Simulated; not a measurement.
Nudged elastic band run: H$_{5}$NOSeSi

Input:

```yaml
crystal:
  periodic: [false, false, false]
  atoms:
    - { symbol: "N", position_ang: [-0.559646, 1.320973, 0.556575] }
    - { symbol: Si, position_ang: [0.22866, 0.179147, -0.467532] }
    - { symbol: O, position_ang: [1.6978, -0.124737, 0.285362] }
    - { symbol: Se, position_ang: [-0.770724, -1.881454, -0.911226] }
    - { symbol: H, position_ang: [-0.630912, 1.134298, 1.559974] }
    - { symbol: H, position_ang: [-1.390299, 1.806724, 0.210745] }
    - { symbol: H, position_ang: [0.29564, 0.780955, -1.840857] }
    - { symbol: H, position_ang: [2.038571, -1.01003, 0.062275] }
    - { symbol: H, position_ang: [-0.82049, -2.252077, 0.527484] }
basis:
  gaussian: { orbitals: def2-SVP }
hamiltonian:
  xc: pbe
neb:
  order_check: false
  images: 7
  f_tol: 0.03
  max_iterations: 60
  final_atoms:
    - { symbol: "N", position_ang: [-0.4358566, 1.17432156, -0.08264875] }
    - { symbol: Si, position_ang: [0.61893362, -0.32493152, -1.07791508] }
    - { symbol: O, position_ang: [1.52392923, -0.44593883, 0.40113098] }
    - { symbol: Se, position_ang: [-1.2135133, -1.86050506, -0.65928813] }
    - { symbol: H, position_ang: [-0.19392699, 1.05681015, 0.91582823] }
    - { symbol: H, position_ang: [-1.44753895, 1.00879147, -0.20082637] }
    - { symbol: H, position_ang: [-0.20380964, 2.13865891, -0.3631679] }
    - { symbol: H, position_ang: [2.39491071, -0.8519493, 0.24491271] }
    - { symbol: H, position_ang: [-0.95452808, -1.9414584, 0.80477432] }
  initial_path:
    images:
      - { positions_ang: [[-0.559646, 1.320973, 0.556575], [0.22866, 0.179147, -0.467532], [1.6978, -0.124737, 0.285362], [-0.770724, -1.881454, -0.911226], [-0.630912, 1.134298, 1.559974], [-1.390299, 1.806724, 0.210745], [0.29564, 0.780955, -1.840857], [2.038571, -1.01003, 0.062275], [-0.82049, -2.252077, 0.527484]] }
      - { positions_ang: [[-0.54344211, 1.30726951, 0.49596456], [0.25473229, 0.14189108, -0.49948444], [1.71576112, -0.17549225, 0.26592474], [-0.79816018, -1.86977314, -0.86171403], [-0.66804894, 1.07700192, 1.47425706], [-1.40413044, 1.72419413, 0.10597172], [0.29299485, 0.92080574, -1.56770755], [2.09961495, -1.0055304, -0.04228617], [-0.86072154, -2.16656759, 0.61187411]] }
      - { positions_ang: [[-0.52723823, 1.29356602, 0.43535412], [0.28080457, 0.10463515, -0.53143688], [1.73372224, -0.22624751, 0.24648748], [-0.82559636, -1.85809227, -0.81220206], [-0.70518587, 1.01970584, 1.38854012], [-1.41796188, 1.64166427, 0.00119844], [0.2903497, 1.06065648, -1.2945581], [2.16065891, -1.00103079, -0.14684734], [-0.90095307, -2.08105819, 0.69626422]] }
      - { positions_ang: [[-0.51103434, 1.27986253, 0.37474368], [0.30687686, 0.06737923, -0.56338932], [1.75168335, -0.27700276, 0.22705023], [-0.85303254, -1.84641141, -0.76269009], [-0.74232281, 0.96240976, 1.30282318], [-1.43179332, 1.5591344, -0.10357484], [0.28770455, 1.20050721, -1.02140865], [2.22170286, -0.99653119, -0.25140851], [-0.94118461, -1.99554878, 0.78065433]] }
      - { positions_ang: [[-0.49483046, 1.26615904, 0.31413324], [0.33294915, 0.03012331, -0.59534177], [1.76964447, -0.32775802, 0.20761297], [-0.88046872, -1.83473054, -0.71317813], [-0.77945974, 0.90511368, 1.21710624], [-1.44562476, 1.47660453, -0.20834812], [0.2850594, 1.34035795, -0.7482592], [2.28274682, -0.99203158, -0.35596968], [-0.98141615, -1.91003938, 0.86504444]] }
      - { positions_ang: [[-0.48008699, 1.24319967, 0.21493775], [0.40444526, -0.0586404, -0.71598509], [1.70821566, -0.35730322, 0.25599247], [-0.96372987, -1.84117417, -0.69970563], [-0.63307655, 0.9430378, 1.14178674], [-1.44610331, 1.35965127, -0.20646769], [0.16284214, 1.53993319, -0.65198638], [2.31078779, -0.95701101, -0.20574908], [-0.97469413, -1.91789413, 0.84997691]] }
      - { positions_ang: [[-0.46534353, 1.2202403, 0.11574225], [0.47594138, -0.14740411, -0.83662842], [1.64678685, -0.38684842, 0.30437198], [-1.04699101, -1.8476178, -0.68623313], [-0.48669337, 0.98096192, 1.06646723], [-1.44658185, 1.242698, -0.20458725], [0.04062488, 1.73950843, -0.55571355], [2.33882877, -0.92199044, -0.05552849], [-0.96797212, -1.92574889, 0.83490938]] }
      - { positions_ang: [[-0.45060007, 1.19728093, 0.01654675], [0.5474375, -0.23616781, -0.95727175], [1.58535804, -0.41639363, 0.35275148], [-1.13025215, -1.85406143, -0.67276063], [-0.34031018, 1.01888604, 0.99114773], [-1.4470604, 1.12574474, -0.20270681], [-0.08159238, 1.93908367, -0.45944073], [2.36686974, -0.88696987, 0.09469211], [-0.9612501, -1.93360364, 0.81984185]] }
      - { positions_ang: [[-0.4358566, 1.17432156, -0.08264875], [0.61893362, -0.32493152, -1.07791508], [1.52392923, -0.44593883, 0.40113098], [-1.2135133, -1.86050506, -0.65928813], [-0.19392699, 1.05681015, 0.91582823], [-1.44753895, 1.00879147, -0.20082637], [-0.20380964, 2.13865891, -0.3631679], [2.39491071, -0.8519493, 0.24491271], [-0.95452808, -1.9414584, 0.80477432]] }
```

Command:

```bash
$ dft run input.yaml --threads 2 --pin off --max-ram 3072MiB --backend cpu --events-out ev --progress --plain --runs-dir out
```

Output, in part (warnings, iteration lines, the closing report on the highest movable image, with atoms numbered from 0):

```
NEB end point (image 0): max|allowed force component| = 2.036e-3 eV/Å (the criterion of neb.relax_end_points is 1.000e-2)
NEB end point (image 8): max|allowed force component| = 9.453e-3 eV/Å (the criterion of neb.relax_end_points is 1.000e-2)
NEB iter   1: max|band force component| = 8.220e0 eV/Å  barrier→ = 4.2744 eV  barrier← = 3.2430 eV  Δτ_max = 0.1962 Å  (258 SCF iters)
NEB iter   2: max|band force component| = 3.227e0 eV/Å  barrier→ = 2.9351 eV  barrier← = 1.9036 eV  Δτ_max = 0.1964 Å  (215 SCF iters)
NEB iter   3: max|band force component| = 1.240e0 eV/Å  barrier→ = 2.5454 eV  barrier← = 1.5140 eV  Δτ_max = 0.1958 Å  (215 SCF iters)
NEB iter   4: max|band force component| = 1.327e0 eV/Å  barrier→ = 2.4406 eV  barrier← = 1.4092 eV  CI = image 4  Δτ_max = 0.1887 Å  (207 SCF iters)
NEB iter   5: max|band force component| = 9.882e-1 eV/Å  barrier→ = 2.6429 eV  barrier← = 1.6115 eV  CI = image 4  Δτ_max = 0.0849 Å  (214 SCF iters)
NEB iter   6: max|band force component| = 6.308e-1 eV/Å  barrier→ = 2.6275 eV  barrier← = 1.5961 eV  CI = image 4  Δτ_max = 0.1513 Å  (201 SCF iters)
NEB iter   7: max|band force component| = 3.332e-1 eV/Å  barrier→ = 2.6111 eV  barrier← = 1.5797 eV  CI = image 4  Δτ_max = 0.0867 Å  (201 SCF iters)
NEB iter   8: max|band force component| = 2.814e-1 eV/Å  barrier→ = 2.6071 eV  barrier← = 1.5757 eV  CI = image 4  Δτ_max = 0.1089 Å  (199 SCF iters)
NEB iter   9: max|band force component| = 4.359e-1 eV/Å  barrier→ = 2.6052 eV  barrier← = 1.5738 eV  CI = image 4  Δτ_max = 0.0547 Å  (197 SCF iters)
NEB iter  10: max|band force component| = 3.675e-1 eV/Å  barrier→ = 2.6032 eV  barrier← = 1.5718 eV  CI = image 4  Δτ_max = 0.0559 Å  (201 SCF iters)
NEB iter  11: max|band force component| = 3.403e-1 eV/Å  barrier→ = 2.6022 eV  barrier← = 1.5708 eV  CI = image 4  Δτ_max = 0.0356 Å  (198 SCF iters)
NEB iter  12: max|band force component| = 2.973e-1 eV/Å  barrier→ = 2.6016 eV  barrier← = 1.5702 eV  CI = image 4  Δτ_max = 0.0563 Å  (205 SCF iters)
NEB iter  13: max|band force component| = 1.344e-1 eV/Å  barrier→ = 2.6013 eV  barrier← = 1.5699 eV  CI = image 4  Δτ_max = 0.0228 Å  (201 SCF iters)
NEB iter  14: max|band force component| = 1.043e-1 eV/Å  barrier→ = 2.6010 eV  barrier← = 1.5696 eV  CI = image 4  Δτ_max = 0.0359 Å  (208 SCF iters)
NEB iter  15: max|band force component| = 8.445e-2 eV/Å  barrier→ = 2.6008 eV  barrier← = 1.5694 eV  CI = image 4  Δτ_max = 0.0243 Å  (205 SCF iters)
NEB iter  16: max|band force component| = 9.629e-2 eV/Å  barrier→ = 2.6005 eV  barrier← = 1.5691 eV  CI = image 4  Δτ_max = 0.0121 Å  (202 SCF iters)
NEB iter  17: max|band force component| = 7.261e-2 eV/Å  barrier→ = 2.6003 eV  barrier← = 1.5689 eV  CI = image 4  Δτ_max = 0.0122 Å  (208 SCF iters)
NEB iter  18: max|band force component| = 3.843e-2 eV/Å  barrier→ = 2.6002 eV  barrier← = 1.5687 eV  CI = image 4  Δτ_max = 0.0121 Å  (210 SCF iters)
NEB iter  19: max|band force component| = 3.673e-2 eV/Å  barrier→ = 2.6000 eV  barrier← = 1.5686 eV  CI = image 4  Δτ_max = 0.0121 Å  (207 SCF iters)
NEB iter  20: max|band force component| = 4.525e-2 eV/Å  barrier→ = 2.5999 eV  barrier← = 1.5685 eV  CI = image 4  Δτ_max = 0.0060 Å  (210 SCF iters)
NEB iter  21: max|band force component| = 2.458e-2 eV/Å  barrier→ = 2.5998 eV  barrier← = 1.5684 eV  CI = image 4  Δτ_max = 0.0060 Å  (205 SCF iters)
NEB iter  22: max|band force component| = 2.932e-2 eV/Å  barrier→ = 2.5998 eV  barrier← = 1.5683 eV  CI = image 4  Δτ_max = 0.0000 Å  (237 SCF iters)
Total energy: -76814.59720097 eV, -2822.8843803315 hartree
Atom 0 at    -0.538118     1.220162     0.267372 Å, force    -0.008883    -0.002732    -0.004353 eV/Å
Atom 1 at     0.385415    -0.110606    -0.727853 Å, force     0.006379     0.001024     0.003685 eV/Å
Atom 2 at     1.566101    -0.430581     0.454704 Å, force     0.000716    -0.002686    -0.000670 eV/Å
Atom 3 at    -1.078000    -1.932866    -0.946671 Å, force    -0.001141     0.002246     0.000457 eV/Å
Atom 4 at    -0.112526     1.642385     1.105799 Å, force     0.002424     0.000542    -0.002997 eV/Å
Atom 5 at    -1.565595     1.250218     0.280564 Å, force    -0.000523     0.001246     0.005254 eV/Å
Atom 6 at     0.026819     1.455174    -1.034773 Å, force     0.000832    -0.000081    -0.000741 eV/Å
Atom 7 at     2.353788    -0.870420     0.085362 Å, force     0.000201     0.000583     0.000350 eV/Å
Atom 8 at    -0.949285    -2.269668     0.498295 Å, force    -0.000005    -0.000141    -0.000986 eV/Å
Dipole moment:     0.063172     0.329626     0.327902 e Å
```

The run converged. The band force fell under the threshold earlier too, but the program's further tests of the path sent the band on. Neighbouring images differ by up to 1.5 eV, so the band resolves the path poorly. A vibrational analysis at the climbing image gives one clearly imaginary mode, 1324i cm⁻¹: a first-order saddle point. The orbitals stay closed-shell, which can raise the energy where a bond breaks towards radicals; this wasn't checked here.

Final band (atoms are numbered from 1 in the order of the input):

```tsv
image	path coordinate (Å)	energy (kcal/mol)	Si2–H7 (Å)	N1–H7 (Å)
0	0.00	0.0	1.50	2.60
1	0.67	0.7	1.50	2.67
2	1.33	1.4	1.51	2.71
3	2.00	25.1	1.50	2.14
4	2.66	60.0	1.64	1.44
5	3.15	37.8	2.02	1.06
6	3.64	26.6	2.47	1.03
7	4.13	24.0	2.69	1.03
8	4.62	23.8	2.69	1.03
```

Time of the run: 4.1 min on 2 threads of Arm Neoverse V1 (shared host), peak memory 0.14 GiB.
